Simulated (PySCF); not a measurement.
Start geometry of `N#[C][Ta+2]12345678([C]#N)(<-[cH]9[cH]->1[cH]->2[cH-]->3[cH]->49)<-[cH]1[cH]->5[cH]->6[cH-]->7[cH]->81` (TaCp2(CN)2) [radical] from GFN1-xTB (Å):
```
atom  x, y, z in Å
Ta1    0.291   -0.075    0.013
C2    -1.562    0.145    1.464
C3    -0.686    1.169    1.782
C4     0.662    0.556    2.241
C5     0.364   -0.869    2.161
C6    -0.937   -1.080    1.694
H7    -2.544    0.302    1.166
H8    -0.776    2.256    1.797
H9     1.424    1.070    2.715
H10    1.062   -1.606    2.570
H11   -1.422   -2.073    1.625
C12   -1.398   -0.605   -1.521
C13   -0.284   -1.134   -2.003
C14    0.633   -0.088   -2.249
C15   -0.021    1.088   -2.047
C16   -1.298    0.847   -1.563
H17   -2.308   -1.123   -1.293
H18   -0.024   -2.199   -2.111
H19    1.665   -0.217   -2.692
H20    0.293    2.132   -2.252
H21   -2.136    1.514   -1.398
C22    1.828    1.396   -0.018
N23    2.624    2.326   -0.057
C24    1.788   -1.446   -0.026
N25    2.651   -2.322   -0.028
```

**Question.** What comes out of this run: PySCF, PBE0-D3(BJ)/def2-SVP geometry optimisation, gas phase, def2 core potentials past Kr?

**Answer.** 
```
atom  x, y, z in Å
Ta1    0.2628   -0.0060   -0.0092
C2    -1.5296    0.1587    1.5218
C3    -0.6227    1.2072    1.8425
C4     0.5708    0.6047    2.3314
C5     0.4036   -0.7973    2.3068
C6    -0.8886   -1.0840    1.7945
H7    -2.5467    0.2843    1.1542
H8    -0.8044    2.2770    1.7513
H9     1.4692    1.1341    2.6414
H10    1.1525   -1.5332    2.5912
H11   -1.3130   -2.0775    1.6564
C12   -1.4732   -0.6153   -1.5687
C13   -0.2668   -1.1788   -2.0448
C14    0.6122   -0.1066   -2.3721
C15   -0.0719    1.1168   -2.1298
C16   -1.3514    0.8039   -1.6197
H17   -2.3456   -1.1706   -1.2263
H18   -0.0332   -2.2388   -2.1222
H19    1.6336   -0.2069   -2.7348
H20    0.3374    2.1143   -2.2759
H21   -2.1125    1.5240   -1.3214
C22    1.8493    1.4452   -0.0434
N23    2.6639    2.2807   -0.0708
C24    1.7627   -1.5473   -0.0254
N25    2.5316   -2.4248   -0.0565
```

The energy falls by 181.6 kJ/mol over 13 energy and gradient evaluations, the largest force component goes from 0.1252 to 3.4e-04 Eh/bohr, and the atoms move by 0.089 Å rms after alignment. The bond that changes most is Ta1–C5 (ends: tantalum bonded to 12 C; carbon bonded to 2 C, Ta and H), which lengthens by 0.160 Å. Bonds longer at the end by more than 0.005 Å: 21 of 34; shorter: 10. Among the angles that change most is Ta1–C4–H9, from 133.3° to 120.0°. Among the dihedrals that turn most is Ta1–C3–C4–H9, from 131° to 114°. Rotational constants go from 728.1, 643.3, 591.3 to 721.6, 605.3, 569.0 MHz. The orientation of the end geometry is arbitrary; only internal coordinates are fixed.

The run used 278 basis functions and 101 SCF cycles in all.

No frequency check. ⟨S²⟩ = 0.760 (exact for a doublet: 0.75).

The PBE0-D3(BJ)/def2-SVP geometry optimisation behind this (25 atoms in its input) needed 40 min on one thread of Arm Neoverse V2, with a peak memory of 2.1 GiB. The host was shared, so the time is rough.
